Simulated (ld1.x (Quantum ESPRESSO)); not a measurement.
Transferability test, TM potential for bismuth (Bi)

* Element: Bi (Z = 83)
* Generator: ld1.x (Quantum ESPRESSO) 7.5
* Type: norm-conserving Troullier–Martins (Kleinman–Bylander form)
* Functional: PBEsol
* Relativity: scalar-relativistic
* Frozen core: [Kr] 4d10 4f14 5s2
* Valence charge: 21
* Reference configuration: 5p6 5d10 6s1.5 6p3.5
* Partial waves: 5p (bound): rc 1.25 bohr; 5d (bound): rc 1.35 bohr; 6s (bound): rc 1.50 bohr
* Local potential: the s channel
* Core correction: none

Occupied shells without a wave of their own: 6p. They enter only through the test configuration that unscreens the potential.

Energies are relative to the spin-unpolarised reference configuration 5p6 5d10 6s1.5 6p3.5; without spin polarisation the order of configurations can differ from experiment.

| valence configuration | charge | ΔE all-electron (eV) | error AE − PS (meV) |
| --- | --- | --- | --- |
| 5p6 5d10 6s2 6p3 | 0 | -5.014 | +567 |
| 5p6 5d10 6s2 6p2 | +1 | 2.935 | +2210 |
| 5p6 5d10 6s2 6p1 | +2 | 18.226 | +4695 |
| 5p6 5d10 6s2 6p3.3 | -0.3 | -6.114 | +242 |
| 5p6 5d9 6s2 6p3 | +1 | 28.298 | +929 |
| 5p5 5d10 6s2 6p3 | +1 | 98.175 | +729 |
| 5p6 5d9 6s2 6p4 | 0 | 19.149 | -823 |

Levels in the configuration 5p6 5d9 6s2 6p4:

| level | all-electron (eV) | pseudo (eV) |
| --- | --- | --- |
| 5p | -101.160 | -101.721 |
| 5d | -31.476 | -31.942 |
| 6s | -16.478 | -16.735 |
| 6p | -5.602 | -4.251 |

These tests converged, but a pseudo level misses the all-electron one widely, so the file describes the atom poorly there or has found another state: 5p6 5d10 6s2 6p3: 6p by 1.2 eV; 5p6 5d10 6s2 6p2: 6p by 2.1 eV; 5p6 5d10 6s2 6p1: 6p by 2.9 eV; 5p6 5d9 6s2 6p3: 6p by 2.2 eV; 5p5 5d10 6s2 6p3: 6p by 2.2 eV; 5p6 5d9 6s2 6p4: 6p by 1.4 eV. ld1.x printed “convergence not achieved” for 6 of the counted tests; their residual had stalled under 1e-8, short of the target of 1e-14. The 6p level has no wave, so the channel is fitted at the deeper level alone: the likely source of the large errors.

The potential misses its own reference levels by up to 1.2 eV, so it is not fit for use.

The calculation behind this took 3.3 s on one thread (processor not recorded).
